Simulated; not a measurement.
Values are calculated unless marked as measured or tabulated.
Cm XVI, configuration [Hg] 5f1.

Code: a radial shooting solver on a logarithmic mesh with Libxc functionals. Model: non-relativistic Kohn-Sham, TPSS, spin-polarised, spherical densities, point nucleus; open shells are filled with parallel spins first (spin-orbit coupling, left out, can overturn this in heavy ions); meta-GGA in the generalised Kohn-Sham scheme; relativity is left out, which matters for an element this heavy.

Energy parts (eV):
total: -771005.21
kinetic: 770871.73
electron-nucleus: -1806319.06
Hartree: 276830.60
exchange-correlation: -12388.48

Orbitals (lengths in bohr, moments of r in powers of bohr):
orbital  occ.  eigenvalue (eV)      <r^2>
1s up       1        -110080.8  0.0003311
1s down     1        -110080.8  0.0003311
2s up       1        -19487.03   0.005068
2s down     1        -19487.02   0.005068
2p up       3        -18885.29   0.003718
2p down     3        -18885.28   0.003718
3s up       1        -5189.357    0.03032
3s down     1        -5189.099    0.03032
3p up       3        -4893.326    0.02761
3p down     3        -4893.091    0.02761
3d up       5        -4342.207    0.02081
3d down     5        -4342.035    0.02081
4s up       1        -1543.515     0.1338
4s down     1        -1543.458     0.1338
4p up       3        -1404.563     0.1337
4p down     3        -1404.490     0.1337
4d up       5        -1145.732     0.1312
4d down     5        -1145.619     0.1311
4f up       7        -786.6094     0.1197
4f down     7        -786.3951     0.1197
5s up       1        -543.2625     0.5329
5s down     1        -542.3933     0.5324
5p up       3        -486.7067     0.5692
5p down     3        -485.7817     0.5686
5d up       5        -385.8794     0.6605
5d down     5        -384.8603     0.6600
5f up       1        -261.8973     0.9014
5f down     0        -260.8163     0.9026
6s up       1        -255.3621      1.834
6s down     1        -254.6131      1.840

The highest occupied level is 6s down at -254.61 eV. The configuration is held as typed, so some empty levels lie below it. Summed over all electrons, <r^2> = 20.18 bohr^2, which gives a Langevin (diamagnetic) susceptibility term of -16 x 10^-6 cm^3/mol. For comparison, the ionisation energy in NIST's Atomic Spectra Database is 272 eV (theoretical). In exact Kohn-Sham theory the highest level is minus the ionisation energy, but local and semilocal functionals leave it too shallow, through self-interaction and a potential that decays too fast; potentials with the right tail come closer.

The calculation behind this took 0.23 s of wall time on one thread (processor not recorded).
